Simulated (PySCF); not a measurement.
Gas-phase reaction: InCH3 + NH3 + C5H6 (cyclopentadiene) → In(CH3)2NH2 + 4 CH

Method: PySCF energies plus ideal-gas RRHO corrections (1 bar). † marks an energy on the PBE0/def2-TZVP geometry and frequencies; other levels use their own. Open shells (unrestricted): CH (multiplicity 2, electronic degeneracy 4); the rest are closed-shell singlets. Spin-orbit splitting is ignored; it lowers the true energy and changes the entropy of CH. B3LYP is the form with VWN-RPA correlation. In: scalar-relativistic def2 core potential, no spin-orbit coupling. Methyl groups turn as free rotors in In(CH3)2NH2. InCH3, In(CH3)2NH2: computed as isolated molecules; such fragments, hydroxides, amides, oligomers or adducts are transient or little studied in the gas. The harmonic model lacks anharmonicity and excited electronic states, which grow with temperature; levels with a mode under 35 cm⁻¹ are left out. Soft modes under 120 cm⁻¹ make the harmonic entropy rough for In(CH3)2NH2. Warning, spin contamination: CH (B3LYP/def2-TZVP†, BLYP/def2-TZVP†, M06-2X/def2-TZVP†, PBE/def2-SVP, PBE/def2-TZVP†, PBE0/def2-QZVP†, PBE0/def2-SVP†, PBE0/def2-TZVP, r2SCAN/def2-TZVP†, LDA/def2-TZVP†, ωB97X-V/def2-TZVP†).

```json
[
 {"level": "B3LYP/def2-TZVP†", "ΔE electronic, kJ": "2252", "ΔH°(298 K), kJ": "2172", "ΔS°(298 K), J/K": "384", "ΔG°(1800 K), kJ": "1424"},
 {"level": "BLYP/def2-TZVP†", "ΔE electronic, kJ": "2247", "ΔH°(298 K), kJ": "2167", "ΔS°(298 K), J/K": "384", "ΔG°(1800 K), kJ": "1418"},
 {"level": "M06-2X/def2-TZVP†", "ΔE electronic, kJ": "2280", "ΔH°(298 K), kJ": "2199", "ΔS°(298 K), J/K": "384", "ΔG°(1800 K), kJ": "1451"},
 {"level": "PBE/def2-SVP", "ΔE electronic, kJ": "2449", "ΔH°(298 K), kJ": "2372", "ΔS°(298 K), J/K": "390", "ΔG°(1800 K), kJ": "1616"},
 {"level": "PBE/def2-TZVP†", "ΔE electronic, kJ": "2389", "ΔH°(298 K), kJ": "2308", "ΔS°(298 K), J/K": "384", "ΔG°(1800 K), kJ": "1560"},
 {"level": "PBE0/def2-QZVP†", "ΔE electronic, kJ": "2341", "ΔH°(298 K), kJ": "2260", "ΔS°(298 K), J/K": "384", "ΔG°(1800 K), kJ": "1512"},
 {"level": "PBE0/def2-SVP†", "ΔE electronic, kJ": "2402", "ΔH°(298 K), kJ": "2321", "ΔS°(298 K), J/K": "384", "ΔG°(1800 K), kJ": "1573"},
 {"level": "PBE0/def2-TZVP", "ΔE electronic, kJ": "2341", "ΔH°(298 K), kJ": "2261", "ΔS°(298 K), J/K": "384", "ΔG°(1800 K), kJ": "1512"},
 {"level": "r2SCAN/def2-TZVP†", "ΔE electronic, kJ": "2302", "ΔH°(298 K), kJ": "2222", "ΔS°(298 K), J/K": "384", "ΔG°(1800 K), kJ": "1473"},
 {"level": "LDA/def2-TZVP†", "ΔE electronic, kJ": "2684", "ΔH°(298 K), kJ": "2603", "ΔS°(298 K), J/K": "384", "ΔG°(1800 K), kJ": "1855"},
 {"level": "ωB97X-V/def2-TZVP†", "ΔE electronic, kJ": "2260", "ΔH°(298 K), kJ": "2179", "ΔS°(298 K), J/K": "384", "ΔG°(1800 K), kJ": "1431"}
]
```
ΔH° is lowest at BLYP/def2-TZVP† and highest at LDA/def2-TZVP†. No reference value is set beside these.
